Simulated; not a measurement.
Reactions of C3H4F2O (`FC(F)C1CO1`).

Calculated with an electronic-structure code (gas phase, PBE0-D4/def2-TZVP geometries, no zero-point term in ΔE). CBS: MP2 limit from def2 TZ/QZ plus the TZ coupled-cluster correction, frozen cores. This one scheme is used for every species, atoms too. Functionals use def2-TZVPP. No spin–orbit coupling; open shells (•) take unrestricted orbitals. Spin–orbit coupling would lower the free atoms: a little for C, F, O. For Br outer-core shells are correlated without core-valence functions, so the limit isn't a true one: a few kJ/mol of doubt a bond, and 10 to 20 or more in all where bonds break to atoms. Scalar relativity is left out up to krypton. One conformer a species, not always the lowest.

```tsv
reaction	CCSD(T)/CBS(def2) (eV)
`FC(F)C1CO1` + HBr → `BrC1CO1` + `FCF`	0.37
`FC(F)C1CO1` → `FC[C@@H]1O[C@H]1F`	0.13
`FC(F)C1CO1` → 3 C• + 2 F• + 4 H• + O•	42.08
`FC(F)C1CO1` → `FC1CO1` + `[CH]F`	?
`FC(F)C1CO1` → `CO/C(F)=C/F`	0.29
`FC(F)C1CO1` + `OCF` → `FCOC(F)F` + `C1CO1`	?
`FC(F)C1CO1` → `CC(=O)C(F)F`	-1.08
`FC(F)C1CO1` + H₂ → `FCC1CO1` + H–F	?
`FC(F)C1CO1` + `BO` → `BOC1CO1` + `FCF`	0.49
`FC(F)C1CO1` → `C=CC(O)(F)F`	-1.13
```

Question: Fill in the missing values. (An estimate is asked.)

Answer: The calculation gave: `FC(F)C1CO1` → `FC1CO1` + `[CH]F`: +4.05 eV; `FC(F)C1CO1` + `OCF` → `FCOC(F)F` + `C1CO1`: +0.15 eV; `FC(F)C1CO1` + H₂ → `FCC1CO1` + H–F: -0.71 eV.

Largest T1 diagnostic: 0.018, for `[CH]F`.

Wall-clock times of runs on species here (2 to 10 atoms): PBE0-D4/def2-TZVPP single point (18 runs), 0.05 to 9.5 s each on 2 to 4 threads; CCSD(T)/def2-TZVPP single point (18 runs), 0.1 s to 4 min each on 2 to 4 threads, plus one NVIDIA H100 GPU for one of the runs. They ran on various AMD EPYC, Arm Neoverse and Intel Xeon processors (where recorded). Some hosts and some GPUs were shared with other jobs. The program was a development build.
